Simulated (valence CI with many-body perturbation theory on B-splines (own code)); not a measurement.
# From CI to CI+MBPT in No LXI

Computed by configuration interaction combined with many-body perturbation theory (CI+MBPT): six valence electrons over a frozen Dirac-Fock core [Kr], a basis of 7 s, 7 p, 8 d, 6 f, 4 g, 1 h functions for each j, with the one-electron correlation potential Σ1 (screened to all orders), the two-electron term Σ2, the three-electron term Σ3, Breit, model QED; selected single and double excitations, second order for the rest, scaled by the run's own slope (own B-spline code, finite nucleus).

The last digits are not significant, and no measured levels were compared; by estimate large intervals hold to a few tenths of a per cent, small ones and those within an open d or f shell to about a per cent. Among the levels kept, up to 680 cm⁻¹ of a level comes from second order outside the variational space, and about a tenth of that is noise between levels of different J, which matters for small intervals. The list stops below the first excitations out of the core. Only levels of the ground parity were solved; by the run's estimate the other parity begins above the list, which can be wrong where configurations are misplaced.

Each rung adds one term. CI alone is the Dirac-Coulomb CI over the frozen core; QED comes last and gives the full result, which names the levels. Energies are above (4d3/2^4 4d5/2^2) J=4 on the same rung, in eV.

Levels are named by their leading jj configuration (3d3/2^4 stands for four electrons in 3d with j = 3/2), which in mixed levels can hold well under half, so a name can repeat and another be missing. Letters in brackets count levels of one name in rising energy.

```tsv
Level	CI alone	Σ1	Σ2	Σ3	Breit	QED	Full
(4d3/2^4 4d5/2^2) J=2	4.66	0.000	+0.034	-0.159	+0.221	0.000	4.76
(4d3/2^4 4d5/2^2) J=0	16.49	+0.002	+0.376	-0.326	+0.454	+0.001	17.00
(4d3/2^3 4d5/2^3) J=3 [a]	92.27	+0.238	+0.551	+0.011	-1.309	+0.216	91.97
(4d3/2^3 4d5/2^3) J=4 [a]	92.88	+0.237	+0.425	0.000	-1.455	+0.215	92.30
(4d3/2^3 4d5/2^3) J=1 [a]	95.07	+0.237	+0.724	-0.088	-1.165	+0.215	95.00
(4d3/2^3 4d5/2^3) J=5	98.73	+0.239	+0.163	-0.114	-1.790	+0.214	97.44
(4d3/2^3 4d5/2^3) J=6	99.49	+0.240	+0.038	-0.121	-2.047	+0.214	97.82
(4d3/2^3 4d5/2^3) J=2 [a]	102.39	+0.238	+0.404	-0.329	-1.344	+0.215	101.57
(4d3/2^3 4d5/2^3) J=3 [b]	103.63	+0.239	+0.297	-0.231	-1.478	+0.215	102.68
(4d3/2^3 4d5/2^3) J=0	108.19	+0.239	+0.194	-0.311	-1.349	+0.213	107.17
(4d3/2^3 4d5/2^3) J=1 [b]	111.75	+0.240	+0.306	-0.377	-1.102	+0.215	111.03
(4d3/2^3 4d5/2^3) J=4 [b]	112.71	+0.241	+0.229	-0.412	-1.526	+0.216	111.46
(4d3/2^3 4d5/2^3) J=3 [c]	113.10	+0.240	+0.178	-0.413	-1.329	+0.215	111.99
(4d3/2^3 4d5/2^3) J=2 [b]	113.04	+0.242	+0.315	-0.395	-1.287	+0.217	112.13
(4d3/2^2 4d5/2^4) J=2 [a]	187.90	+0.474	+1.237	-0.149	-2.649	+0.431	187.25
(4d3/2^2 4d5/2^4) J=0	189.10	+0.473	+1.367	-0.106	-2.528	+0.428	188.74
(4d3/2^2 4d5/2^4) J=4 [a]	192.28	+0.475	+0.971	-0.216	-2.986	+0.430	190.95
(4d3/2^2 4d5/2^4) J=3 [a]	193.41	+0.474	+0.950	-0.202	-2.805	+0.430	192.25
(4d3/2^2 4d5/2^4) J=5	195.70	+0.477	+0.738	-0.219	-3.252	+0.430	193.88
(4d3/2^2 4d5/2^4) J=6	198.55	+0.478	+0.544	-0.302	-3.557	+0.430	196.15
(4d3/2^2 4d5/2^4) J=3 [b]	199.40	+0.477	+0.820	-0.365	-2.934	+0.431	197.83
(4d3/2^2 4d5/2^4) J=1	199.31	+0.475	+0.883	-0.391	-2.698	+0.429	198.01
(4d3/2^2 4d5/2^4) J=4 [b]	202.00	+0.477	+0.691	-0.358	-3.157	+0.430	200.09
(4d3/2^2 4d5/2^4) J=2 [b]	202.43	+0.476	+0.810	-0.522	-2.897	+0.430	200.72
(4d3/2^2 4d5/2^4) J=2 [c]	209.30	+0.475	+1.080	-0.612	-2.694	+0.430	207.98
(4d3/2^2 4d5/2^4) J=4 [c]	212.89	+0.478	+0.606	-0.530	-2.922	+0.431	210.95
```

The middle columns are the shifts that each term adds.

How does the ionisation energy move along the ladder, and which term matters most?

CI alone 3959.3, + Σ1 3962.1, + Σ2 3966.9, + Σ3 3966.8, + Breit 3964.4, + QED 3964.4 eV. The largest step is Σ2, 4.8 eV. NIST lists 3962 ± 10 eV (theoretical).

Time and hardware: the calculation behind this took 21 min (wall time) on one thread of Intel Xeon at 2.3 GHz. The host was shared, so the time is rough.
